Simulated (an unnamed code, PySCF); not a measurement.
Spin gap between two states, R1 and P1; the higher of the two is an excited state, each structure at its B3LYP-D3(BJ)/def2-SVP stationary point, reached from a drawn start (curvature not checked).
R1, C3H8CrO4 (SMILES CC(C)[O][Cr](=[O])(=[O])[OH]) (charge 0, multiplicity 1):
```xyz
16

O      2.87387     1.39072     0.54982
Cr     1.84596     0.48502    -0.17589
O      1.26288     1.18648    -1.43299
O      2.61584    -0.99447    -0.70482
O      0.58442     0.10712     0.93587
C     -0.79852    -0.17106     0.66868
C     -1.53180     1.13116     0.37418
C     -0.94396    -1.21387    -0.43401
H      3.36920    -1.26968    -0.15791
H     -1.16771    -0.59226     1.62081
H     -2.60875     0.93804     0.25180
H     -1.15239     1.58462    -0.55430
H     -1.39476     1.84698     1.19779
H     -1.99803    -1.51642    -0.53047
H     -0.61254    -0.80501    -1.40109
H     -0.34372    -2.10738    -0.20768
```
P1, C3H8CrO4 (SMILES CC(C)[O][Cr](=[O])(=[O])[OH]) (charge 0, multiplicity 3):
```xyz
16

O      2.05899     1.61262     0.90420
Cr     1.87648     0.42088    -0.12077
O      1.38630     0.77335    -1.58482
O      3.16968    -0.79368    -0.06209
O      0.50095    -0.70654     0.59207
C     -0.84987    -0.41374     0.56673
C     -1.18570     1.06919     0.62765
C     -1.37404    -1.08919    -0.74472
H      4.03456    -0.50904    -0.39390
H     -1.30466    -0.97574     1.40768
H     -2.27571     1.19499     0.71096
H     -0.83585     1.58867    -0.27653
H     -0.70313     1.53302     1.50020
H     -2.46508    -0.95275    -0.77013
H     -0.90174    -0.59255    -1.60373
H     -1.13117    -2.15949    -0.75300
```

| level | spin gap (kJ/mol) | cost |
|---|---|---|
| HF/def2-SVP | -352.3 | - |
| HF/def2-QZVPP | -290.0 | - |
| SVWN5/def2-TZVPP | 255.3 | ×0.7 |
| PBE-D4/def2-TZVPP | 222.5 | ×1 |
| BLYP-D4/def2-TZVPP | 210.6 | ×1 |
| r2SCAN/def2-TZVPP | 209.3 | ×1 |
| r2SCAN-D3(BJ)/def2-TZVPP | 209.5 | ×1 |
| B3LYP/def2-TZVPP | 178.6 | ×1 |
| B3LYP-D4/def2-TZVPP | 179.5 | ×1 |
| PBE0/def2-TZVPP | 176.2 | ×1 |
| PBE0-D3(BJ)/def2-TZVPP | 176.5 | ×1 |
| PBE0-D4/def2-TZVPP | 176.7 | ×1 |
| M06-2X/def2-TZVPP | 122.5 | - |
| wB97M-V/def2-TZVPP | 172.6 | ×3 |
| MP2/def2-SVP | 1063.9 | - |
| MP2/def2-QZVPP | 1057.6 | ×30 |
| SCS-MP2/def2-TZVPP | 950.3 | - |
| SCS-MP2/def2-QZVPP | 961.6 | - |
| CCSD(T)/def2-SVP | 221.9 | ×20 |
| MP2/CBS(def2-TZVPP, def2-QZVPP) + ΔCCSD(T)/def2-SVP | 220.3 | ×60 |

P less R. No zero-point or thermal terms; singlets are restricted closed shells; open shells are unrestricted; no spin–orbit coupling. One arrangement of each flexible species, with no search for the lowest.

Correlated levels freeze the cores. CBS(a, b) extrapolates the correlation energy as X⁻³ and adds the Hartree–Fock energy of set b.

Doubts at one or more of the structures used: a spin-contaminated determinant (HF/def2-SVP, HF/def2-QZVPP, MP2/def2-SVP, MP2/def2-QZVPP, SCS-MP2/def2-TZVPP, SCS-MP2/def2-QZVPP, CCSD(T)/def2-SVP, MP2/CBS(def2-TZVPP, def2-QZVPP) + ΔCCSD(T)/def2-SVP); T1 above 0.05 (CCSD(T)/def2-SVP, MP2/CBS(def2-TZVPP, def2-QZVPP) + ΔCCSD(T)/def2-SVP); a doubt about the state reached (CCSD(T)/def2-SVP, MP2/CBS(def2-TZVPP, def2-QZVPP) + ΔCCSD(T)/def2-SVP).

The values were computed with the unnamed code with Gaussian orbitals; PySCF for M06-2X and the D3/D4 terms. No computed number here is a measurement.

Costs are rough ratios of core time to PBE/def2-TZVPP (about 2.8 min over the structures, on one shared machine); a dash marks a level with no comparable run of its own.
